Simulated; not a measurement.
Reactions of CH₈BGeN (`B[N](C)[GeH3]`).

Isolated molecules relaxed with PBE0-D4/def2-TZVP; ΔE leaves out vibrations. CCSD(T)/CBS adds triple-zeta CCSD(T) − MP2 to the extrapolated MP2 energy (def2 sets, frozen cores). DFT in def2-TZVPP. def2 core potentials past Kr. For Ge, Hf outer-core shells are correlated without core-valence functions, which leaves a few kJ/mol of doubt a bond. Scalar relativity is left out up to krypton. One conformer a species, not always the lowest.

```json
{"reaction": "`B[N](C)[GeH3]` + CH₃NH₂ → `C[NH][GeH3]` + `BNC`", "CCSD(T)/CBS(def2) (kJ/mol)": "1"}
{"reaction": "`B[N](C)[GeH3]` + `C=C[SiH3]` → `C=[C]([SiH3])[GeH3]` + `BNC`", "CCSD(T)/CBS(def2) (kJ/mol)": "?"}
{"reaction": "`B[N](C)[GeH3]` + `C[SiH](F)P` → `BP[SiH](C)F` + `C[NH][GeH3]`", "CCSD(T)/CBS(def2) (kJ/mol)": "113"}
{"reaction": "`B[N](C)[GeH3]` + `C[CH2][Al]([OH])[SH]` → `C[CH2][Al]([SH])[O]C` + `B[NH][GeH3]`", "CCSD(T)/CBS(def2) (kJ/mol)": "30"}
{"reaction": "`B[N](C)[GeH3]` + `[OH][Hf]([F])([SH])[Cl]` → `C[S][Hf]([OH])([F])[Cl]` + `B[NH][GeH3]`", "CCSD(T)/CBS(def2) (kJ/mol)": "-8"}
{"reaction": "`B[N](C)[GeH3]` + `CCC#N` → `C[CH]([GeH3])C#N` + `BNC`", "CCSD(T)/CBS(def2) (kJ/mol)": "?"}
```

Q: Fill in the missing values. (Estimate.)

A: the program gave: `B[N](C)[GeH3]` + `C=C[SiH3]` → `C=[C]([SiH3])[GeH3]` + `BNC`: +4.9 kJ/mol; `B[N](C)[GeH3]` + `CCC#N` → `C[CH]([GeH3])C#N` + `BNC`: +14.2 kJ/mol.

Largest T1 diagnostic: 0.015, for `[OH][Hf]([F])([SH])[Cl]`.

Wall-clock times of runs on species here (7 to 15 atoms): PBE0-D4/def2-TZVPP single point (15 runs), 0.85 to 4.6 s each on 2 to 4 threads, plus one NVIDIA H100 GPU for 3 of the runs; PBE0-D4/def2-TZVP vibrational analysis (11 runs), 25 s to 2.9 min each on 2 to 4 threads, plus one NVIDIA H100 GPU for 2 of the runs. They ran on various AMD EPYC and Arm Neoverse processors (where recorded). Some hosts and some GPUs were shared with other jobs. The program was a development build.
